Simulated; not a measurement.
`C[SiH](N)[GaH2]` + `C1=NC1` → `[GaH2][C]1=NC1` + `C[SiH2]N` at 298.15 K and 1 bar (formal exchange of groups at a Ga–Si bond).

Gas-phase electronic energies from the program, PBE0-D4/def2-TZVP geometries. CCSD(T)/CBS adds triple-zeta CCSD(T) − MP2 to the extrapolated MP2 energy (def2 sets, frozen cores). For Ga outer-core shells are correlated without core-valence functions, which leaves a few kJ/mol of doubt a bond. Scalar relativity is left out up to krypton. Each species was taken in one conformer, which may not be the lowest.

| species | CCSD(T)/CBS energy (Eh) | H − E (kJ/mol) | S (J/(mol·K)) |
| --- | --- | --- | --- |
| `C[SiH](N)[GaH2]` | -2310.60928 | 247.5 | 375.4 |
| `C1=NC1` | -132.51911 | 129.6 | 245.4 |
| `[GaH2][C]1=NC1` | -2057.05169 | 145.6 | 319.9 |
| `C[SiH2]N` | -386.08232 | 225.7 | 304.4 |

H − E and S are ideal-gas, rigid-rotor, harmonic terms from PBE0-D4/def2-TZVP, for one conformer and one mirror image of each species. 1 Eh = 2625.50 kJ/mol, R = 8.31446 J/(mol·K).

By hand: ΔE, ΔH, ΔS and ΔG.

ΔE = (-2057.05169) + (-386.08232) − (-2310.60928) − (-132.51911) = -0.00562 Eh = -14.8 kJ/mol. Δ(H − E) = 145.6 + 225.7 − 247.5 − 129.6 = -5.8, so ΔH = -20.6 kJ/mol. ΔS = 319.9 + 304.4 − 375.4 − 245.4 = 3.5 J/(mol·K). ΔG = -20.6 − 298.15 × (3.5)/1000 = -21.6 kJ/mol.

By hand: the equilibrium constant, and the temperature at which ΔG would vanish if ΔH and ΔS stayed fixed.

log₁₀ K = −ΔG/(RT ln 10) = 3.8. ΔH and −TΔS have one sign here, so there is no such temperature. One of them is within its doubt of zero, so this could turn.

The number of gas molecules stays the same, so ΔS is small and ΔH decides. A doubt of 5 kJ/mol in ΔE shifts log₁₀ K by 0.9 here. Other conformers and mirror images would add mixing entropy, several J/(mol·K) or more a flexible species. These are equilibria of isolated gas molecules and say nothing of rates. Largest T1 diagnostic: 0.013 (customary marks: 0.02 for closed shells, 0.045 for open ones).

Wall-clock times of runs on species here (6 to 12 atoms): PBE0-D4/def2-TZVP relaxation (4 runs), 7 to 77 s each; PBE0-D4/def2-TZVP vibrational analysis (4 runs), 30 s to 2.8 min each. They ran on 2 to 4 threads of Arm Neoverse V1 or Intel Xeon at 2.6 GHz (where recorded). Some hosts were shared, and the program was a development build.
